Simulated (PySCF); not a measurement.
Identify the unknown among the candidates.

All candidates are C8H7N.

- Polarisability: 95.1 au [CAM-B3LYP/def2-SVPD]
- Dipole: 4.50 D [CAM-B3LYP/def2-SVPD]
- UV, first state: lowest singlet excitation: 4.50 eV (275 nm, f = 0.167) [TDDFT CAM-B3LYP/def2-SVPD]
- Rotational structure: rotational constants A, B, C: 2.477, 1.772, 1.122 GHz [PBE0-D3(BJ)/def2-SVP]
- UV, strongest line: among the 6 lowest singlet transitions: S2 at 5.81 eV (214 nm, f = 0.187) [TDDFT CAM-B3LYP/def2-SVPD]

Electronic properties: PySCF, gas phase, density fitting. Levels stand in brackets. Geometry: PBE0-D3(BJ)/def2-SVP; no solvent, vibrations or thermal averaging.

Question: Which candidate is it?
A. `C#C/C(C=C)=C(/C)C#N`
B. `Cc1ccc(C#N)cc1`
C. `c1ccc2[nH]ccc2c1`
D. `N#CC1=CC=CC12CC2`

Answer: D. It is `N#CC1=CC=CC12CC2`. Numbering: `[N:1]#[C:2][C:3]1=[CH:4][CH:5]=[CH:6][C:7]12[CH2:8][CH2:9]2`. Its formula, C8H7N, gives 6 degrees of unsaturation: 2 rings and 4 π bonds in the structure found. S1 is mainly HOMO→LUMO (weight 0.97); the largest Löwdin shares of the orbital it empties are 0.23 on an alkene CH carbon, 0.22 on the fully substituted alkene carbon, 0.15 on an alkene CH carbon and 0.13 on an alkene CH carbon, of the orbital it fills 0.18 on an alkene CH carbon, 0.16 on an alkene CH carbon, 0.15 on the fully substituted alkene carbon and 0.10 on an alkene CH carbon. The optimised geometry has point group Cs and is an asymmetric top.

The others, at the same levels:
- `Cc1ccc(C#N)cc1` fails: its computed lowest singlet excitation is 5.19 eV (239 nm, f = 0.001) (against 4.50 eV), static isotropic polarisability is 98.6 au (against 95.1 au) and rotational constant A is 5.503 GHz (against 2.477 GHz).
- `c1ccc2[nH]ccc2c1` fails: its computed lowest singlet excitation is 5.02 eV (247 nm, f = 0.032) (against 4.50 eV), static isotropic polarisability is 98.5 au (against 95.1 au) and rotational constant A is 3.885 GHz (against 2.477 GHz).
- `C#C/C(C=C)=C(/C)C#N` fails: its computed static isotropic polarisability is 107.8 au (against 95.1 au), rotational constant A is 2.291 GHz (against 2.477 GHz) and smallest rotational constant is 0.866 GHz (against 1.122 GHz).

Each candidate is one conformer, not necessarily the lowest. Dipoles, sizes and rotational constants follow the conformer. The torsions of the flexible species, by atom-mapped SMILES:
- `[CH:1]#[C:2]/[C:3]([CH:4]=[CH2:5])=[C:6](/[CH3:7])[C:8]#[N:9]`: C2–C3–C4–C5 0°

Wall-clock times with 16 atoms in the input: PBE0-D3(BJ)/def2-SVP geometry optimisation (4 runs), 29 to 61 s each; TDDFT CAM-B3LYP/def2-SVPD (4 runs), 90 s to 3.3 min each. They ran on one thread (processor not recorded). Each time covers all that its run computed.
